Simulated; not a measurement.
Ideal-gas functions of GeH4OS (`[OH][GeH2][SH]`) at 800 K and 1 bar, from a frequency run at PBE0-D4/def2-TZVP.

Molar mass 124.71 g/mol, point group C1 (symmetry number 1), electronic degeneracy 1, moments of inertia 40.939, 152.743, 183.238 u Å². Harmonic wavenumbers (cm⁻¹, unscaled): 161, 205, 273, 409, 474, 648, 706, 751, 807, 857, 947, 2158, 2193, 2714, 3889.

Use S(trans) = R[1.5 ln M + 2.5 ln T − 1.1517]; rotational temperatures θ = 24.2544 K / I; S(rot) = R[ln(√π/σ · √(T³/θAθBθC)) + 1.5]; for each mode x = 1.438777 ν̃/T, S = R[x/(eˣ − 1) − ln(1 − e⁻ˣ)] and H = RT x/(eˣ − 1); 1 cm⁻¹ = 0.0119627 kJ/mol; R = 8.31446 J/(mol·K).

Q: By hand: the entropy, in J/(mol·K).

A: Translation 189.6. Rotation: θ = 0.5925, 0.1588, 0.1324 K, giving 118.8. Vibration, mode by mode: 18.65, 16.66, 14.31, 11.05, 9.89, 7.50, 6.87, 6.42, 5.91, 5.49, 4.82, 0.85, 0.81, 0.37, 0.06, in all 109.7. Electronic 0.0. Sum 418.1 J/(mol·K).

Q: By hand: H − E and G − E in kJ/mol, counted from the electronic energy.

A: Zero-point energy ½ × 17192 × 0.0119627 = 102.8; thermal vibration 44.7; translation, rotation and pV give 4 RT = 26.6. H − E = 174.1 kJ/mol, and G − E = 174.1 − 800 × 418.1/1000 = -160.4 kJ/mol.

Vibration gives 26 % of the entropy. The sum counts one conformer and one mirror image; others add a mixing term.

Wall-clock times of runs on this molecule (7 atoms): PBE0-D4/def2-TZVP relaxation, 24 s; PBE0-D4/def2-TZVP vibrational analysis, 89 s. They ran on 2 threads of Arm Neoverse V1. The hosts were shared with other jobs. The program was a development build.
